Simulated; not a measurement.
`[CH3][Al]([CH3])[SeH]` + `CC(F)(F)CCl` → `CC(F)(F)[SeH]` + `[CH3][Al]([CH3])[CH2]Cl`  (formal exchange of groups at the Se–Al bond)

Computed with an electronic-structure code on PBE0-D4/def2-TZVP structures; ΔE is electronic, products minus reactants. CBS: MP2 limit from def2 TZ/QZ plus the TZ coupled-cluster correction, frozen cores. Functionals use def2-TZVPP. B3LYP here is the variant with VWN-RPA as its local correlation; programs differ in this. For Se outer-core shells are correlated without core-valence functions, which leaves a few kJ/mol of doubt a bond. Scalar relativity is left out up to krypton. One conformer a species, not always the lowest. Close contacts that the SMILES don't draw, and that count in the energies: Cl···Al 2.50 Å in `[CH3][Al]([CH3])[CH2]Cl`.

| level | ΔE (kJ/mol) |
| --- | --- |
| r2SCAN-D4 | 148.4 |
| PBE0-D4 | 153.6 |
| ωB97X-V | 154.7 |
| ωB97M-V | 150.7 |
| PBE | 142.6 |
| B3LYP | 150.3 |
| MP2/def2-TZVPP | 157.7 |
| SCS-MP2/def2-TZVPP | 157.1 |

Problem. What does CCSD(T)/CBS give? (Best estimate.)

Solution. Computed: +156.5 kJ/mol. The listed levels differ from it by -8.1, -2.9, -1.8, -5.8, -13.9, -6.2, 1.2, 0.6 kJ/mol.

Largest T1 diagnostic among the species: 0.011.

In def2-TZVPP, CCSD(T) changes the Hartree–Fock value by −23.4 kJ/mol (the triples alone add −4.6 kJ/mol) and MP2 changes it by −21.0 kJ/mol. From PBE to PBE0 (25 % exact exchange), in def2-TZVPP and without D4, ΔE moves by +12.2 kJ/mol.

CCSD(T)/CBS has its own doubt, a few kJ/mol and more with outer-core shells, so smaller differences from it don't rank the levels.

Wall-clock times of runs on species here (9 to 13 atoms): PBE0-D4/def2-TZVPP single point (4 runs), 2 to 3.6 s each; B97M-V/def2-TZVPP single point (2 runs), 3.9 to 11 s each; PBE0-D4/def2-TZVP relaxation (4 runs), 19 s to 2.2 min each; CCSD(T)/def2-TZVPP single point (4 runs), 83 s to 5.4 min each. They ran on 4 threads of Arm Neoverse V2 or Intel Xeon Platinum 8581C (where recorded). Some hosts were shared, so the times are rough. The program was a development build.
